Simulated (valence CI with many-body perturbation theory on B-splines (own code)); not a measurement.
Energy levels of Sg⁶⁷⁺

Level of theory: relativistic CI+MBPT: three valence electrons over a frozen Dirac-Fock core [Kr], a basis of 7 s, 7 p, 8 d, 6 f, 4 g, 1 h functions for each j, with the one-electron correlation potential Σ1, the two-electron term Σ2, the three-electron term Σ3, Breit, model QED; selected CI, second order for the rest, scaled by the run's own slope (own B-spline code, finite nucleus).

No measured spectrum was set against this ion. As an estimate, large intervals hold to a few tenths of a per cent, small ones and those within an open d or f shell to about a per cent. The list stops below the first excitations out of the core. Only levels of the ground parity were solved; by the run's estimate the other parity begins above the list, which can be wrong where configurations are misplaced.

Levels 1 to 7 of 7, with energies above the lowest level, (4d3/2^3) J=3/2. "Leading %" is the weight of the configuration and term that name the level; weights of strongly mixed levels are sums over their largest components and can fall short, so below about 35 % the name and the second component can differ from the true leading terms, or belong to a minority configuration. In the jj column 3d3/2^4 stands for four electrons in 3d with j = 3/2. Lifetimes count E1, E2, E3, M1 and M2 decay at the calculated energies, and are blank where another channel may lead or the interval is too uncertain; long ones can be off by a factor of two.

```
No.  Configuration  Term    J  E (cm⁻¹)  Leading %             Leading jj  Lifetime  Second component
  1            4d3    2D  3/2         0         43        4d3/2^3 (100 %)                 38 % 4d3 4F
  2            4d3    4F  5/2    933890         77  4d3/2^2 4d5/2 (100 %)   58.7 ns       20 % 4d3 2D
  3            4d3    4P  3/2    961540         38  4d3/2^2 4d5/2 (100 %)   75.9 ns       35 % 4d3 4F
  4            4d3    2H  9/2    987440         51  4d3/2^2 4d5/2 (100 %)                 40 % 4d3 2G
  5            4d3    2G  7/2    991300         51  4d3/2^2 4d5/2 (100 %)   34.6 μs       25 % 4d3 2F
  6            4d3    4P  1/2    991470         55  4d3/2^2 4d5/2 (100 %)    205 ns       45 % 4d3 2P
  7            4d3    2D  5/2   1119900         53   4d3/2^2 4d5/2 (99 %)    991 ns       25 % 4d3 2F
```

The ionisation energy to 4d2 3F_2 of the next ion comes out as 4844.7 eV (NIST: 4840 ± 40 eV (theoretical)). All 7 levels together are meant to be complete up to 1853600 cm⁻¹.

Run time: the calculation behind this took 37 s (wall time) on one thread of Arm Neoverse V1. The host was shared, so the time is rough.
